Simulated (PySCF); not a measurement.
Excitations are Tamm–Dancoff values on a coarser integration grid. The basis has no diffuse functions, so Rydberg states are missing or too high.

Z-matrix (Å, degrees):
```
In
N 1 2.0494
C 2 1.4439 1 121.73
H 3 1.1012 2 111.21 1 -19.91
H 3 1.1107 4 107.00 2 121.48
H 3 1.1132 4 107.51 5 113.91
C 2 1.4439 3 113.47 4 177.54
H 7 1.1012 2 111.36 3 -179.09
H 7 1.1109 8 107.16 2 -121.95
H 7 1.1129 8 107.22 9 -113.86
N 1 2.0495 2 119.55 3 -5.20
C 11 1.4439 1 122.35 2 -37.90
H 12 1.1012 11 111.36 1 18.50
H 12 1.1109 13 107.16 11 -121.95
H 12 1.1129 13 107.22 14 -113.86
C 11 1.4439 12 113.46 13 -179.10
H 16 1.1012 11 111.21 12 177.56
H 16 1.1107 17 107.00 11 121.48
H 16 1.1132 17 107.51 18 113.91
N 1 2.0496 2 119.56 3 161.24
C 20 1.4439 1 121.73 2 -5.32
H 21 1.1012 20 111.21 1 -20.03
H 21 1.1107 22 107.00 20 121.47
H 21 1.1133 22 107.51 23 113.91
C 20 1.4439 21 113.46 22 177.53
H 25 1.1012 20 111.35 21 -179.08
H 25 1.1109 26 107.15 20 -121.95
H 25 1.1129 26 107.22 27 -113.86
```
Charge 0, spin multiplicity 1.

Give the LUMO, S1–T1 gap (TDA), HOMO–LUMO gap, S1 oscillator strength and brightest of the four lowest singlets (TDA) at the level PySCF with M06-2X/def2-TZVP // B3LYP-D3(BJ)/def2-SVP.


```json
{
 "LUMO": "-0.35 eV",
 "S1–T1 gap (TDA)": "0.50 eV",
 "HOMO–LUMO gap": "6.60 eV",
 "S1 oscillator strength": "0.033",
 "brightest of the four lowest singlets (TDA)": "4.75 eV"
}
```
